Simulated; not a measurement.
Consider the ligand exchange at the Si–O bond: `CO[SiH](F)Cl` + `C[SiH](S)Cl` → `C[Si@@H](Cl)S[Si@@H](F)Cl` + CH₃OH.

Program: an electronic-structure code. Geometries: PBE0-D4/def2-TZVP. ΔE: electronic, gas phase. CCSD(T)/CBS adds triple-zeta CCSD(T) − MP2 to the extrapolated MP2 energy (def2 sets, frozen cores). This one scheme is used for every species. Functionals use def2-TZVPP. Each species was taken in one conformer, which may not be the lowest.

(1) Is it downhill or uphill in electronic energy at CCSD(T)/CBS, and by how much? (Best estimate.)

(2) What do these levels give: PBE-D4, ωB97M-V, CCSD(T)/def2-TZVPP, MP2/def2-QZVPP, SCS-MP2/def2-QZVPP, HF/CBS(def2)? (Best estimate.)

Largest T1 diagnostic among the species: 0.011.

## Answers

(1) Computed: Uphill: ΔE = +50.8 kJ/mol.

(2) Computed: PBE-D4 37.2, ωB97M-V 51.3, CCSD(T)/def2-TZVPP 55.4, MP2/def2-QZVPP 48.7, SCS-MP2/def2-QZVPP 55.3, HF/CBS(def2) 78.3 kJ/mol.

The D4 term adds −11.5 kJ/mol with B3LYP and −6.6 kJ/mol with PBE0; it sums over pairs of atoms, weighted by their polarisabilities, and B3LYP, whose exchange is more repulsive, gets the larger term. In def2-TZVPP, CCSD(T) changes the Hartree–Fock value by −20.9 kJ/mol (the triples alone add −4.3 kJ/mol) and MP2 changes it by −25.5 kJ/mol.

B3LYP here is the variant with VWN-RPA as its local correlation; programs differ in this.

Wall-clock times of runs on species here (6 to 12 atoms): PBE0-D4/def2-TZVPP single point (4 runs), 1.2 to 4.5 s each on 2 to 4 threads, plus one NVIDIA H100 GPU for one of the runs; CCSD(T)/def2-QZVPP single point, 87 s on 2 threads. They ran on AMD EPYC 7R13 or Intel Xeon 6975P-C (where recorded). Some hosts and some GPUs were shared with other jobs. The program was a development build.
